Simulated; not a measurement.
Q: Spin polarisation of the 4f3 shell in the praseodymium ion Pr+. Start: [Xe] 4f(up 1.5, down 1.5) 6s(up 0.5, down 0.5); electrons of 4f are moved from spin down to spin up, other shells keep equal spins. Method: scalar-relativistic Kohn-Sham, r2SCAN, spin-polarised, spherical densities, finite nucleus; meta-GGA in the generalised Kohn-Sham scheme; Fermi nuclear charge, rms radius of each element as measured or else 0.836 A^(1/3) + 0.57 fm; computed with a radial shooting solver on a logarithmic mesh with Libxc functionals. Estimate the energy gained and the exchange splitting at a moment of 3 Bohr magnetons.

A: At moment 3 the spin-polarisation energy is -1.901 eV and the 4f exchange splitting 2.519 eV, that is 0.840 eV per Bohr magneton; E = -I m^2/4 would give I = 0.845 eV.

Run times: of two timed runs behind this, the shorter took 0.34 s of wall time and the longer 0.36 s, on one thread (processor not recorded).
